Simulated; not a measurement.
Values are calculated unless marked as measured or tabulated.
Species: Ac2+. Configuration: [Rn] 7s1.

Level of theory: scalar-relativistic Kohn-Sham, PBE, spin-unpolarised, spherical densities, finite nucleus; Fermi nuclear charge, rms radius 5.6697 fm (a radial shooting solver on a logarithmic mesh with Libxc functionals).

Energy parts (eV):
total: -699083.56
kinetic: 810625.69
electron-nucleus: -1758552.37
Hartree: 260931.41
exchange-correlation: -12088.28

Orbitals (lengths in bohr, moments of r in powers of bohr; r(max) is where P^2 peaks):
orbital,occ.,eigenvalue (eV),<1/r>,<r>,<r^4>,r(max)
1s,2,-107003.8,115.7,0.01433,2.334e-07,0.008618
2s,2,-19767.89,27.25,0.06021,0.00003248,0.05080
2p,6,-16612.95,23.16,0.05562,0.00002864,0.04303
3s,2,-4940.515,10.07,0.1553,0.001149,0.1435
3p,6,-4056.418,8.909,0.1588,0.001339,0.1455
3d,10,-3247.466,8.297,0.1442,0.001031,0.1188
4s,2,-1238.230,4.380,0.3378,0.02373,0.3204
4p,6,-948.8915,3.884,0.3625,0.03252,0.3409
4d,10,-643.5424,3.507,0.3773,0.04156,0.3445
4f,14,-315.0422,3.154,0.3787,0.05183,0.3020
5s,2,-276.6521,1.942,0.7143,0.4574,0.6741
5p,6,-189.3372,1.679,0.8045,0.7577,0.7485
5d,10,-94.3037,1.372,0.9603,1.682,0.8566
6s,2,-54.5227,0.8214,1.593,11.46,1.461
6p,6,-33.8343,0.6618,1.941,26.22,1.741
7s,1,-14.6574,0.3415,3.702,327.3,3.400

The highest occupied level is 7s at -14.657 eV. The density falls to 0.001 e/bohr^3 at r = 4.53 bohr.

The calculation behind this took 0.22 s of wall time on one thread (processor not recorded).
